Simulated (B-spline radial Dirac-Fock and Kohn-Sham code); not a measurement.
## Form factor and incoherent scattering function of Rf⁷⁸⁺

System: the Rf⁷⁸⁺ ion, configuration [Ar] 3d8 (predicted ground configuration).

Input file task.json (cfg lists n, l and occupation; rrms is the nuclear radius in fm):

```json
{"items": [{
  "Z": 104,
  "q": 78,
  "cfg": [[1, 0, 2], [2, 0, 2], [2, 1, 6], [3, 0, 2], [3, 1, 6], [3, 2, 8]],
  "A": 267,
  "rrms": 5.9532,
  "do": ["scatter"],
  "s": [0.0, 0.07, 0.08, 0.1, 0.12, 0.15, 0.18, 0.22, 0.26, 0.32, 0.39, 0.47, 0.57, 0.68, 0.83, 1.0, 1.21, 1.47, 1.78, 2.15, 2.61, 3.16, 3.82],
  "pz": [0, 0.1, 0.13, 0.18, 0.24, 0.32, 0.42, 0.56, 0.75, 1.0, 1.3, 1.8, 2.4, 3.2, 4.2, 5.6, 7.5, 10.0, 13.0, 18.0, 24.0],
  "hv_scatter": [2000, 8047.8, 10000, 17479.3, 50000, 100000, 200000, 1000000]
}]}
```

Launch: `python xray_run.py task.json out`

Model: Dirac-Fock densities. Program: a radial B-spline solver. f₀ is the Fourier transform of the spherical electron density, S the Waller-Hartree incoherent function, and s = sin θ/λ.

```tsv
s (Å⁻¹)	f₀	S
0	26.000	0.000
0.07	25.990	0.009
0.08	25.987	0.012
0.1	25.980	0.018
0.12	25.971	0.026
0.15	25.954	0.041
0.18	25.934	0.059
0.22	25.901	0.088
0.26	25.862	0.122
0.32	25.791	0.185
0.39	25.691	0.274
0.47	25.553	0.395
0.57	25.346	0.577
0.68	25.076	0.813
0.83	24.640	1.192
1	24.059	1.692
1.21	23.227	2.398
1.47	22.053	3.377
1.78	20.502	4.640
2.15	18.535	6.199
2.61	16.082	8.097
3.16	13.369	10.179
3.82	10.675	12.333
```

f₀ starts at the number of electrons, 26, and has fallen to half at s ≈ 3.25 Å⁻¹. The sum of ⟨r²⟩ over the electrons is 0.2779 bohr².

Values without a named source are computed, but for edge energies of neutral atoms, which are taken from tables.
